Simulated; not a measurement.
Reactions of `C#C[SiH2]C[SiH3]`.

Gas-phase electronic energies from the program, PBE0-D4/def2-TZVP geometries. CCSD(T)/CBS adds triple-zeta CCSD(T) − MP2 to the extrapolated MP2 energy (def2 sets, frozen cores). This one scheme is used for every species. Functionals use def2-TZVPP. Each species was taken in one conformer, which may not be the lowest.

```tsv
reaction	CCSD(T)/CBS(def2) (kcal/mol)
`C#C[SiH2]C[SiH3]` + `[OH][AlH][SiH3]` → `[SiH3]C[O][AlH][SiH3]` + `C#C[SiH3]`	?
`C#C[SiH2]C[SiH3]` + H–F → `F[SiH2]C[SiH3]` + `C#C`	-22.6
`C#C[SiH2]C[SiH3]` + `[SiH3]S` → `C#C[SiH2]S[SiH3]` + `C[SiH3]`	?
`C#C[SiH2]C[SiH3]` + H₂O → `C#C[SiH2]O` + `C[SiH3]`	-19.7
`C#C[SiH2]C[SiH3]` + NH₃ → `C#C[SiH2]CN` + SiH₄	23.6
`C#C[SiH2]C[SiH3]` + CH₃OH → `CO[SiH2]C[SiH3]` + `C#C`	?
`C#C[SiH2]C[SiH3]` + `N=[CH][AlH2]` → `N=[CH][AlH][CH2][SiH3]` + `C#C[SiH3]`	-2.4
`C#C[SiH2]C[SiH3]` + `O=C(O)O` → `C#C[SiH2]O` + `O=C(O)C[SiH3]`	-16.6
`C#C[SiH2]C[SiH3]` + H₂ → `C#C[SiH3]` + `C[SiH3]`	-2.9
```

Problem. Fill in the missing values. (Estimate.)

Solution. The program gave: `C#C[SiH2]C[SiH3]` + `[OH][AlH][SiH3]` → `[SiH3]C[O][AlH][SiH3]` + `C#C[SiH3]`: +30.0 kcal/mol; `C#C[SiH2]C[SiH3]` + `[SiH3]S` → `C#C[SiH2]S[SiH3]` + `C[SiH3]`: -14.3 kcal/mol; `C#C[SiH2]C[SiH3]` + CH₃OH → `CO[SiH2]C[SiH3]` + `C#C`: -13.3 kcal/mol.

Largest T1 diagnostic: 0.014, for `O=C(O)C[SiH3]`.

Wall-clock times of runs on species here: PBE0-D4/def2-TZVP vibrational analysis (14 runs), 0.15 s to 1.7 min each. They ran on 2 to 4 threads of various AMD EPYC and Arm Neoverse processors (where recorded). Some shared hosts; development build.
